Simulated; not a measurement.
Spin states of [Mo(O)2(OH)2]+, started from a rough parent molecule geometry. Each multiplicity (2, 4) was relaxed separately from this start (or a copy with other small noise):

```xyz
7

Mo     0.3906    -0.0387     0.0462
O      1.4741     0.8274    -0.9784
O      1.1985    -0.7295     1.2809
O     -0.4675    -1.1846    -0.8555
H     -0.7752    -1.9009    -1.4679
O     -0.6869     1.1628     0.7586
H     -1.1335     1.8634     1.2161
```

Charge 1. Energies are electronic, without zero-point terms. Only these multiplicities were tried. The multiplicity alone is fixed; the spatial state is the one that the search reached.

Q: Give the order of the spin states from PBE0/def2-TZVP with def2 ECPs (unrestricted).

A: Doublet < quartet. The doublet lies lowest; the quartet follows 73.1 kcal/mol above it.

```json
[
 {"state": "doublet", "ΔE (kcal/mol)": "0.0", "<S²>": "0.78", "point group": "Cs", "bonding": "same bonds, tetrahedral", "Hessian": "minimum"},
 {"state": "quartet", "ΔE (kcal/mol)": "73.1", "<S²>": "3.77", "point group": "Cs", "bonding": "same bonds, four-coordinate with largest angles of 120° and 118°", "Hessian": "minimum"}
]
```

- doublet: distances Mo1–O2 1.822 Å, Mo1–O3 1.648 Å, Mo1–O4 1.798 Å, Mo1–O6 1.798 Å; angles at Mo1 101, 110, 111, 111, 113, 113°.
- quartet: distances Mo1–O2 1.962 Å, Mo1–O3 1.772 Å, Mo1–O4 1.791 Å, Mo1–O6 1.791 Å; angles at Mo1 67, 109, 109, 118, 118, 120°.

Spin–orbit coupling is left out, which matters for heavy atoms.
